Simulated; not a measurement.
`[AlH2][SiH]1C[SiH2]1` + `[F][Al]([F])[SH]` → `[F][Al]([F])[S][AlH2]` + `C1[SiH2][SiH2]1` at 298.15 K and 1 bar (cleavage of the Al–Si bond).

Isolated molecules relaxed with PBE0-D4/def2-TZVP; ΔE leaves out vibrations. CCSD(T)/CBS is the MP2 limit (def2-TZVPP, def2-QZVPP) plus CCSD(T) − MP2 in def2-TZVPP, frozen cores. One conformer a species, not always the lowest. Close contacts that the SMILES don't draw, and that count in the energies: Al···F 1.99 Å in `[F][Al]([F])[S][AlH2]`.

```tsv
species	CCSD(T)/CBS energy (Eh)	H − E (kJ/mol)	S (J/(mol·K))
`[AlH2][SiH]1C[SiH2]1`	-862.39024	194.3	342.0
`[F][Al]([F])[SH]`	-840.18239	55.7	314.9
`[F][Al]([F])[S][AlH2]`	-1082.83856	79.7	348.2
`C1[SiH2][SiH2]1`	-619.77066	170.4	288.4
```

H − E and S are ideal-gas, rigid-rotor, harmonic terms from PBE0-D4/def2-TZVP, for one conformer and one mirror image of each species. 1 Eh = 2625.50 kJ/mol, R = 8.31446 J/(mol·K).

Question: By hand: ΔE, ΔH, ΔS and ΔG.

Answer: ΔE = (-1082.83856) + (-619.77066) − (-862.39024) − (-840.18239) = -0.03659 Eh = -96.1 kJ/mol. Δ(H − E) = 79.7 + 170.4 − 194.3 − 55.7 = 0.1, so ΔH = -96.0 kJ/mol. ΔS = 348.2 + 288.4 − 342.0 − 314.9 = -20.3 J/(mol·K). ΔG = -96.0 − 298.15 × (-20.3)/1000 = -89.9 kJ/mol.

Question: By hand: the equilibrium constant, and the temperature at which ΔG would vanish if ΔH and ΔS stayed fixed.

Answer: log₁₀ K = −ΔG/(RT ln 10) = 15.7. ΔG = 0 at ΔH/ΔS = 4729 K, far beyond where these terms or the molecules hold.

ΔH outweighs TΔS. A doubt of 5 kJ/mol in ΔE shifts log₁₀ K by 0.9 here. Other conformers and mirror images would add mixing entropy, several J/(mol·K) or more a flexible species. These are equilibria of isolated gas molecules and say nothing of rates. Largest T1 diagnostic: 0.015 (customary marks: 0.02 for closed shells, 0.045 for open ones).

Wall-clock times of runs on species here (5 to 11 atoms): PBE0-D4/def2-TZVPP single point (4 runs), 1.1 to 9 s each; MP2/def2-QZVPP single point (4 runs), 5.5 to 61 s each; PBE0-D4/def2-TZVP relaxation (4 runs), 10 to 55 s each; CCSD(T)/def2-TZVPP single point (4 runs), 12 s to 8 min each; PBE0-D4/def2-TZVP vibrational analysis (4 runs), 26 s to 6.6 min each. They ran on 2 threads of various AMD EPYC, Arm Neoverse and Intel Xeon processors (where recorded). Some hosts were shared, so the times are rough. The program was a development build.
